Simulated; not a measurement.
Calculated with an electronic-structure code (gas phase, PBE0-D4/def2-TZVP geometries, no zero-point term in ΔE). CCSD(T)/CBS adds triple-zeta CCSD(T) − MP2 to the extrapolated MP2 energy (def2 sets, frozen cores). DFT in def2-TZVPP. HSE06 is defined as in plane-wave codes. def2 core potentials past Kr. For Sn outer-core shells are correlated without core-valence functions, which leaves a few kJ/mol of doubt a bond. One conformer a species, not always the lowest.

`C[N](C)[Sn]([F])([F])[F]` + `O=C=NP` → `O=C=[N][Sn]([F])([F])[F]` + `CN(C)P`  (redistribution)

`C[N](C)[Sn]([F])([F])[F]`:

Z-matrix (Å, degrees):
```
C
N 1 1.451
H 1 1.096 2 108.7
H 1 1.099 2 113.3 3 -119.9
H 1 1.092 2 110.7 3 117.8
C 2 1.451 1 114.0 3 60.3
Sn 2 1.978 1 118.2 3 -154.2
H 6 1.099 2 113.3 1 59.7
H 6 1.096 2 108.7 1 -60.2
H 6 1.092 2 110.7 1 -178.0
F 7 1.901 2 118.9 1 -72.4
F 7 1.893 2 110.0 1 48.0
F 7 1.893 2 110.0 1 167.3
```

`O=C=NP`:

Cartesian coordinates in Å:
```
O -2.671 0.437 -0.175
C -1.532 0.238 -0.034
N -0.378 0.015 0.204
P 1.159 -0.067 -0.520
H 1.562 -1.302 0.057
H 1.860 0.679 0.468
```

`O=C=[N][Sn]([F])([F])[F]`:

```xyz
7

O    -0.675    2.725   -1.177
C    -0.380    1.614   -1.046
N    -0.064    0.445   -1.006
Sn    0.206   -0.850    0.443
F    -1.380   -1.182    1.400
F     1.507   -0.274    1.676
F     0.786   -2.478   -0.290
```

`CN(C)P`:

Z-matrix (Å, degrees):
```
C
N 1 1.447
H 1 1.102 2 113.0
H 1 1.095 2 109.7 3 -120.2
H 1 1.091 2 109.9 3 120.9
C 2 1.443 1 113.5 3 60.6
P 2 1.700 1 115.7 3 -83.3
H 6 1.091 2 110.0 1 170.7
H 6 1.095 2 109.9 1 51.7
H 6 1.102 2 112.6 1 -68.7
H 7 1.421 2 97.8 1 -167.6
H 7 1.438 2 102.7 1 98.5
```

```csv
level,ΔE (kJ/mol)
HSE06-D4,-16.1
LC-ωPBE,-19.4
MP2/def2-TZVPP,-19.5
SCS-MP2/def2-QZVPP,-18.1
```

(1) What does CCSD(T)/CBS give? (An estimate is asked.)

Largest T1 diagnostic among the species: 0.017.

Results:

(1) The calculation gave: -16.9 kJ/mol. The listed levels differ from it by 0.8, -2.5, -2.6, -1.2 kJ/mol.

From r2SCAN to r2SCAN0 (25 % exact exchange), in def2-TZVPP and without D4, ΔE moves by −4.4 kJ/mol. Leaving LDA and LC-ωPBE aside and taking each functional with its dispersion term where it has one, the values, not all of them listed here, spread over 14.8 kJ/mol, from B97M-V to BLYP-D4.

CCSD(T)/CBS has its own doubt, a few kJ/mol and more with outer-core shells, so smaller differences from it don't rank the levels.

Wall times of runs on species here (6 to 13 atoms): BLYP-D4/def2-TZVPP single point (4 runs), 1.5 to 9 s each on 2 to 4 threads, plus one NVIDIA H100 GPU for one of the runs; PBE0-D4/def2-TZVPP single point (4 runs), 1.9 to 10 s each on 2 to 4 threads, plus one NVIDIA H100 GPU for one of the runs; PBE0-D4/def2-TZVP relaxation (4 runs), 18 to 32 s each on 2 to 4 threads, plus one NVIDIA H100 GPU for one of the runs; PBE0-D4/def2-TZVP vibrational analysis (4 runs), 57 s to 2.2 min each on 2 to 4 threads, plus one NVIDIA H100 GPU for one of the runs. They ran on various AMD EPYC and Arm Neoverse processors. The hosts and some GPUs were shared, so the times are rough. The program was a development build.
